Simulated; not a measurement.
One elementary step

Start structure (CH10AsNSi, closed shell), relaxed at PBE0-D4/def2-TZVP:

Si1  (0.076, -0.009, -1.039)
C2  (-0.009, -1.500, 0.087)
H3  (1.466, 0.523, -1.012)
H4  (-0.865, 1.025, -0.523)
N5  (-0.331, -0.270, -2.689)
H6  (1.102, 1.585, 1.734)
As7  (-0.087, 2.244, 2.416)
H8  (0.279, -1.228, 1.107)
H9  (0.665, -2.289, -0.255)
H10  (-1.022, -1.911, 0.121)
H11  (-1.288, -0.409, -2.968)
H12  (0.301, -0.755, -3.305)
H13  (0.541, 2.076, 3.794)
H14  (-0.827, 0.920, 2.533)
(Å)

The step: CH₇NSi ([CH3][SiH2][NH2]) + AsH₃ → SiAsNH₆ ([NH2][SiH2][AsH2]) + CH₄; bonds formed: Si1–As7, C2–H6; bonds broken: Si1–C2, H6–As7. Basis: def2-TZVPP and def2-QZVPP; cores frozen in the correlated methods. Filled d shells of the heavier atoms are correlated. The def2 sets are not built for correlating such inner shells, so the correlated values are less sure here. Extrapolation: Hartree–Fock as exp(−7.88 √X), correlation as X^−2.97. Energies below are by CCSD(T) at an estimated basis limit (MP2 extrapolated from triple and quadruple zeta, plus CCSD(T) − MP2 in triple zeta).

Task: What are the electronic barrier and the energy of the step, from the start structure to the end structure? (To be estimated.)

Result: The calculation gives: Barrier 2.627 eV; step energy -0.347 eV (downhill); reverse barrier, their difference, 2.974 eV. Barrier and step energy count from the start structure, the reverse barrier from the end structure.

The saddle point: One imaginary mode of 1070i cm⁻¹.
```
   pair  start (Å)  saddle (Å)  end (Å)
Si1–As7       4.13        2.63     2.38
  C2–H6       3.67        1.38     1.09
 Si1–C2       1.87        2.10     4.01
 H6–As7       1.52        1.98     4.07
```

Zero-point energy (harmonic, PBE0-D4): ZPE is 2.775 eV at the start and 2.814 eV at the saddle, so the barrier goes from 2.627 to 2.666 eV.

The T1 diagnostic stays at or below 0.012.

Labels in which every atom is bracketed show which atoms are joined, not bond orders.

For scale, one of the runs: CCSD(T)/def2-TZVPP, 292 basis functions, launched by `dft run in.yaml --threads 8 --pin off --events-out ev --progress --plain --max-ram 19148MiB`. Hardware: 8 CPU threads of an Arm Neoverse V1, shared host. Wall time 4.4 min; peak host memory 8.8 GiB.
